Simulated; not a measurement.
## Molecular dynamics of GaH$_{3}$OSi

Input file:

```yaml
crystal:
  periodic: [false, false, false]
  atoms:
    - { symbol: O, position_ang: [0.311563, -1.087803, -0.11278] }
    - { symbol: Si, position_ang: [-0.68463, 0.530363, -0.94447] }
    - { symbol: Ga, position_ang: [0.100453, 0.192282, 1.195508] }
    - { symbol: H, position_ang: [-0.844589, -1.01246, -0.969218] }
    - { symbol: H, position_ang: [0.347986, 1.264995, -1.768698] }
    - { symbol: H, position_ang: [0.811315, 0.048622, 2.553457] }
magnetization:
  spin_polarized: true
basis:
  gaussian: { orbitals: def2-SVP }
hamiltonian:
  xc: r2scan
md:
  timestep: 0.5
  n_steps: 142
  ensemble: nve
  temperature: 300.0
  initial_velocities: maxwell_boltzmann
  seed: 7327
```

Run as:

```bash
$ dft run input.yaml --threads 2 --pin off --max-ram 3072MiB --backend cpu --events-out ev --progress --plain --runs-dir out
```

It starts at the highest image of a converged band. Of that band: Neighbouring images differ by up to 1.3 eV, so the band resolves the path poorly. A vibrational analysis at the climbing image gives one clearly imaginary mode, 1493i cm⁻¹: a first-order saddle point.

Output, in part (one step line in 2, the closing report, with atoms numbered from 0):

```
md step     0: t =     0.00 fs  T =   300.0 K  F+E_penalty+E_count = -62335.96275130 eV  E_kin = 0.155112 eV  conserved = -62335.80763930 eV  (49 SCF iters)
md step     2: t =     1.00 fs  T =   296.3 K  F+E_penalty+E_count = -62335.96076058 eV  E_kin = 0.153187 eV  conserved = -62335.80757367 eV  (40 SCF iters)
md step     4: t =     2.00 fs  T =   292.0 K  F+E_penalty+E_count = -62335.95840776 eV  E_kin = 0.150976 eV  conserved = -62335.80743169 eV  (40 SCF iters)
md step     6: t =     3.00 fs  T =   304.0 K  F+E_penalty+E_count = -62335.96444438 eV  E_kin = 0.157177 eV  conserved = -62335.80726786 eV  (39 SCF iters)
md step     8: t =     4.00 fs  T =   352.2 K  F+E_penalty+E_count = -62335.98921046 eV  E_kin = 0.182084 eV  conserved = -62335.80712655 eV  (40 SCF iters)
md step    10: t =     5.00 fs  T =   454.4 K  F+E_penalty+E_count = -62336.04198514 eV  E_kin = 0.234960 eV  conserved = -62335.80702493 eV  (39 SCF iters)
md step    12: t =     6.00 fs  T =   624.8 K  F+E_penalty+E_count = -62336.12999781 eV  E_kin = 0.323035 eV  conserved = -62335.80696326 eV  (39 SCF iters)
md step    14: t =     7.00 fs  T =   873.4 K  F+E_penalty+E_count = -62336.25854384 eV  E_kin = 0.451588 eV  conserved = -62335.80695603 eV  (37 SCF iters)
md step    16: t =     8.00 fs  T =  1205.8 K  F+E_penalty+E_count = -62336.43048234 eV  E_kin = 0.623435 eV  conserved = -62335.80704773 eV  (38 SCF iters)
md step    18: t =     9.00 fs  T =  1618.3 K  F+E_penalty+E_count = -62336.64402226 eV  E_kin = 0.836736 eV  conserved = -62335.80728636 eV  (37 SCF iters)
md step    20: t =    10.00 fs  T =  2093.1 K  F+E_penalty+E_count = -62336.88990711 eV  E_kin = 1.082222 eV  conserved = -62335.80768509 eV  (37 SCF iters)
md step    22: t =    11.00 fs  T =  2595.7 K  F+E_penalty+E_count = -62337.15030216 eV  E_kin = 1.342102 eV  conserved = -62335.80820035 eV  (36 SCF iters)
md step    24: t =    12.00 fs  T =  3078.3 K  F+E_penalty+E_count = -62337.40039455 eV  E_kin = 1.591625 eV  conserved = -62335.80876966 eV  (36 SCF iters)
md step    26: t =    13.00 fs  T =  3486.7 K  F+E_penalty+E_count = -62337.61202151 eV  E_kin = 1.802743 eV  conserved = -62335.80927857 eV  (35 SCF iters)
md step    28: t =    14.00 fs  T =  3772.7 K  F+E_penalty+E_count = -62337.76023103 eV  E_kin = 1.950641 eV  conserved = -62335.80959051 eV  (36 SCF iters)
md step    30: t =    15.00 fs  T =  3909.1 K  F+E_penalty+E_count = -62337.83080513 eV  E_kin = 2.021183 eV  conserved = -62335.80962174 eV  (35 SCF iters)
md step    32: t =    16.00 fs  T =  3897.9 K  F+E_penalty+E_count = -62337.82475875 eV  E_kin = 2.015355 eV  conserved = -62335.80940352 eV  (35 SCF iters)
md step    34: t =    17.00 fs  T =  3767.2 K  F+E_penalty+E_count = -62337.75683011 eV  E_kin = 1.947794 eV  conserved = -62335.80903569 eV  (34 SCF iters)
md step    36: t =    18.00 fs  T =  3560.8 K  F+E_penalty+E_count = -62337.64971793 eV  E_kin = 1.841081 eV  conserved = -62335.80863694 eV  (34 SCF iters)
md step    38: t =    19.00 fs  T =  3325.0 K  F+E_penalty+E_count = -62337.52742813 eV  E_kin = 1.719132 eV  conserved = -62335.80829566 eV  (34 SCF iters)
md step    40: t =    20.00 fs  T =  3098.3 K  F+E_penalty+E_count = -62337.41003286 eV  E_kin = 1.601967 eV  conserved = -62335.80806616 eV  (34 SCF iters)
md step    42: t =    21.00 fs  T =  2906.1 K  F+E_penalty+E_count = -62337.31053704 eV  E_kin = 1.502575 eV  conserved = -62335.80796249 eV  (34 SCF iters)
md step    44: t =    22.00 fs  T =  2758.1 K  F+E_penalty+E_count = -62337.23402975 eV  E_kin = 1.426062 eV  conserved = -62335.80796748 eV  (34 SCF iters)
md step    46: t =    23.00 fs  T =  2651.7 K  F+E_penalty+E_count = -62337.17904301 eV  E_kin = 1.371016 eV  conserved = -62335.80802657 eV  (35 SCF iters)
md step    48: t =    24.00 fs  T =  2577.7 K  F+E_penalty+E_count = -62337.14086413 eV  E_kin = 1.332786 eV  conserved = -62335.80807804 eV  (35 SCF iters)
md step    50: t =    25.00 fs  T =  2528.1 K  F+E_penalty+E_count = -62337.11522254 eV  E_kin = 1.307124 eV  conserved = -62335.80809831 eV  (35 SCF iters)
md step    52: t =    26.00 fs  T =  2497.8 K  F+E_penalty+E_count = -62337.09959933 eV  E_kin = 1.291461 eV  conserved = -62335.80813825 eV  (35 SCF iters)
md step    54: t =    27.00 fs  T =  2479.1 K  F+E_penalty+E_count = -62337.09006938 eV  E_kin = 1.281779 eV  conserved = -62335.80829002 eV  (35 SCF iters)
md step    56: t =    28.00 fs  T =  2452.8 K  F+E_penalty+E_count = -62337.07668252 eV  E_kin = 1.268180 eV  conserved = -62335.80850258 eV  (37 SCF iters)
md step    58: t =    29.00 fs  T =  2395.1 K  F+E_penalty+E_count = -62337.04687883 eV  E_kin = 1.238348 eV  conserved = -62335.80853112 eV  (38 SCF iters)
md step    60: t =    30.00 fs  T =  2302.5 K  F+E_penalty+E_count = -62336.99871324 eV  E_kin = 1.190474 eV  conserved = -62335.80823950 eV  (38 SCF iters)
md step    62: t =    31.00 fs  T =  2204.1 K  F+E_penalty+E_count = -62336.94751107 eV  E_kin = 1.139619 eV  conserved = -62335.80789220 eV  (38 SCF iters)
md step    64: t =    32.00 fs  T =  2135.3 K  F+E_penalty+E_count = -62336.91187791 eV  E_kin = 1.104056 eV  conserved = -62335.80782216 eV  (39 SCF iters)
md step    66: t =    33.00 fs  T =  2104.4 K  F+E_penalty+E_count = -62336.89603783 eV  E_kin = 1.088071 eV  conserved = -62335.80796634 eV  (39 SCF iters)
md step    68: t =    34.00 fs  T =  2097.8 K  F+E_penalty+E_count = -62336.89266491 eV  E_kin = 1.084636 eV  conserved = -62335.80802926 eV  (39 SCF iters)
md step    70: t =    35.00 fs  T =  2109.1 K  F+E_penalty+E_count = -62336.89840345 eV  E_kin = 1.090488 eV  conserved = -62335.80791508 eV  (54 SCF iters)
md step    72: t =    36.00 fs  T =  2150.7 K  F+E_penalty+E_count = -62336.91976994 eV  E_kin = 1.112022 eV  conserved = -62335.80774826 eV  (39 SCF iters)
md step    74: t =    37.00 fs  T =  2241.8 K  F+E_penalty+E_count = -62336.96675315 eV  E_kin = 1.159087 eV  conserved = -62335.80766593 eV  (39 SCF iters)
md step    76: t =    38.00 fs  T =  2393.3 K  F+E_penalty+E_count = -62337.04511501 eV  E_kin = 1.237418 eV  conserved = -62335.80769746 eV  (37 SCF iters)
md step    78: t =    39.00 fs  T =  2604.7 K  F+E_penalty+E_count = -62337.15450343 eV  E_kin = 1.346733 eV  conserved = -62335.80777020 eV  (37 SCF iters)
md step    80: t =    40.00 fs  T =  2870.9 K  F+E_penalty+E_count = -62337.29218562 eV  E_kin = 1.484378 eV  conserved = -62335.80780783 eV  (38 SCF iters)
md step    82: t =    41.00 fs  T =  3188.8 K  F+E_penalty+E_count = -62337.45661797 eV  E_kin = 1.648747 eV  conserved = -62335.80787102 eV  (36 SCF iters)
md step    84: t =    42.00 fs  T =  3548.6 K  F+E_penalty+E_count = -62337.64295179 eV  E_kin = 1.834772 eV  conserved = -62335.80817975 eV  (36 SCF iters)
md step    86: t =    43.00 fs  T =  3911.6 K  F+E_penalty+E_count = -62337.83124956 eV  E_kin = 2.022445 eV  conserved = -62335.80880447 eV  (36 SCF iters)
md step    88: t =    44.00 fs  T =  4205.9 K  F+E_penalty+E_count = -62337.98402623 eV  E_kin = 2.174604 eV  conserved = -62335.80942217 eV  (35 SCF iters)
md step    90: t =    45.00 fs  T =  4361.9 K  F+E_penalty+E_count = -62338.06489401 eV  E_kin = 2.255289 eV  conserved = -62335.80960521 eV  (36 SCF iters)
md step    92: t =    46.00 fs  T =  4356.8 K  F+E_penalty+E_count = -62338.06196594 eV  E_kin = 2.252653 eV  conserved = -62335.80931284 eV  (36 SCF iters)
md step    94: t =    47.00 fs  T =  4219.7 K  F+E_penalty+E_count = -62337.99064462 eV  E_kin = 2.181763 eV  conserved = -62335.80888157 eV  (36 SCF iters)
md step    96: t =    48.00 fs  T =  3997.9 K  F+E_penalty+E_count = -62337.87568735 eV  E_kin = 2.067083 eV  conserved = -62335.80860478 eV  (36 SCF iters)
md step    98: t =    49.00 fs  T =  3725.6 K  F+E_penalty+E_count = -62337.73477369 eV  E_kin = 1.926308 eV  conserved = -62335.80846571 eV  (36 SCF iters)
md step   100: t =    50.00 fs  T =  3422.6 K  F+E_penalty+E_count = -62337.57794313 eV  E_kin = 1.769629 eV  conserved = -62335.80831459 eV  (48 SCF iters)
md step   102: t =    51.00 fs  T =  3107.8 K  F+E_penalty+E_count = -62337.41496822 eV  E_kin = 1.606874 eV  conserved = -62335.80809438 eV  (38 SCF iters)
md step   104: t =    52.00 fs  T =  2805.6 K  F+E_penalty+E_count = -62337.25846480 eV  E_kin = 1.450600 eV  conserved = -62335.80786475 eV  (37 SCF iters)
md step   106: t =    53.00 fs  T =  2540.0 K  F+E_penalty+E_count = -62337.12096741 eV  E_kin = 1.313264 eV  conserved = -62335.80770369 eV  (37 SCF iters)
md step   108: t =    54.00 fs  T =  2326.4 K  F+E_penalty+E_count = -62337.01051031 eV  E_kin = 1.202855 eV  conserved = -62335.80765553 eV  (39 SCF iters)
md step   110: t =    55.00 fs  T =  2167.0 K  F+E_penalty+E_count = -62336.92813397 eV  E_kin = 1.120425 eV  conserved = -62335.80770876 eV  (39 SCF iters)
md step   112: t =    56.00 fs  T =  2051.9 K  F+E_penalty+E_count = -62336.86870260 eV  E_kin = 1.060918 eV  conserved = -62335.80778411 eV  (38 SCF iters)
md step   114: t =    57.00 fs  T =  1968.6 K  F+E_penalty+E_count = -62336.82562529 eV  E_kin = 1.017851 eV  conserved = -62335.80777434 eV  (39 SCF iters)
md step   116: t =    58.00 fs  T =  1913.3 K  F+E_penalty+E_count = -62336.79690645 eV  E_kin = 0.989233 eV  conserved = -62335.80767308 eV  (38 SCF iters)
md step   118: t =    59.00 fs  T =  1891.7 K  F+E_penalty+E_count = -62336.78574030 eV  E_kin = 0.978105 eV  conserved = -62335.80763512 eV  (38 SCF iters)
md step   120: t =    60.00 fs  T =  1905.9 K  F+E_penalty+E_count = -62336.79318891 eV  E_kin = 0.985427 eV  conserved = -62335.80776204 eV  (38 SCF iters)
md step   122: t =    61.00 fs  T =  1945.4 K  F+E_penalty+E_count = -62336.81376717 eV  E_kin = 1.005861 eV  conserved = -62335.80790586 eV  (38 SCF iters)
md step   124: t =    62.00 fs  T =  2000.8 K  F+E_penalty+E_count = -62336.84245065 eV  E_kin = 1.034506 eV  conserved = -62335.80794422 eV  (38 SCF iters)
md step   126: t =    63.00 fs  T =  2072.3 K  F+E_penalty+E_count = -62336.87946962 eV  E_kin = 1.071447 eV  conserved = -62335.80802290 eV  (45 SCF iters)
md step   128: t =    64.00 fs  T =  2154.3 K  F+E_penalty+E_count = -62336.92210499 eV  E_kin = 1.113855 eV  conserved = -62335.80824998 eV  (37 SCF iters)
md step   130: t =    65.00 fs  T =  2226.6 K  F+E_penalty+E_count = -62336.95965409 eV  E_kin = 1.151218 eV  conserved = -62335.80843647 eV  (38 SCF iters)
md step   132: t =    66.00 fs  T =  2272.8 K  F+E_penalty+E_count = -62336.98351835 eV  E_kin = 1.175123 eV  conserved = -62335.80839518 eV  (38 SCF iters)
md step   134: t =    67.00 fs  T =  2300.6 K  F+E_penalty+E_count = -62336.99765112 eV  E_kin = 1.189479 eV  conserved = -62335.80817173 eV  (39 SCF iters)
md step   136: t =    68.00 fs  T =  2337.2 K  F+E_penalty+E_count = -62337.01637448 eV  E_kin = 1.208433 eV  conserved = -62335.80794194 eV  (39 SCF iters)
md step   138: t =    69.00 fs  T =  2410.6 K  F+E_penalty+E_count = -62337.05424146 eV  E_kin = 1.246389 eV  conserved = -62335.80785279 eV  (38 SCF iters)
md step   140: t =    70.00 fs  T =  2531.4 K  F+E_penalty+E_count = -62337.11683792 eV  E_kin = 1.308857 eV  conserved = -62335.80798138 eV  (38 SCF iters)
md step   142: t =    71.00 fs  T =  2683.8 K  F+E_penalty+E_count = -62337.19596627 eV  E_kin = 1.387643 eV  conserved = -62335.80832358 eV  (46 SCF iters)
Total energy: -62337.19597917 eV, -2290.8496985653 hartree
Atom 0 at     0.225004    -1.014503    -0.542156 Å, force     1.074856    -1.224575     0.394845 eV/Å
Atom 1 at    -0.568473     0.214172    -1.043996 Å, force    -1.869458     3.017294    -0.612128 eV/Å
Atom 2 at     0.089010     0.293709     1.345747 Å, force    -0.221834    -1.024228    -0.025087 eV/Å
Atom 3 at    -1.941743     0.121304    -1.877592 Å, force     1.401821     0.200604     0.941381 eV/Å
Atom 4 at     0.067453     1.667386    -0.877289 Å, force    -0.501764    -1.173326    -1.198425 eV/Å
Atom 5 at     1.117986    -0.856855     1.766547 Å, force     0.116379     0.204230     0.499414 eV/Å
Dipole moment:    -0.205726     0.401203    -0.111817 e Å
```

The run went to its last step. The conserved energy stayed within 0.34 meV per atom of its start (net change -0.11 meV per atom), so the integration is sound. The kinetic energy rose, since the run started high on the potential surface and went downhill. A run of 0.071 ps of so small a system gives no equilibrium averages. The orbitals were unrestricted but ended closed-shell.

Between its relaxed ends the band would form O1–H4 and break Si2–H4. These pairs go: O1–H4 1.44 → 2.79 Å, Si2–H4 1.55 → 1.61 Å. In the last frame they stand as before the step (other bonds may differ from the relaxed reactants and products). It ends as one piece, GaH3OSi. Pairs count as bonded within 1.25 times the sum of covalent radii (0.12 Å more for H–H).

Last frame:

```xyz
6
Properties=species:S:1:pos:R:3
O 0.225 -1.014 -0.542
Si -0.569 0.214 -1.044
Ga 0.089 0.294 1.346
H -1.942 0.121 -1.878
H 0.068 1.667 -0.877
H 1.118 -0.857 1.766
```

Time of the run: 17 min on 2 threads of Arm Neoverse N1, on a shared host, peak memory 0.21 GiB.
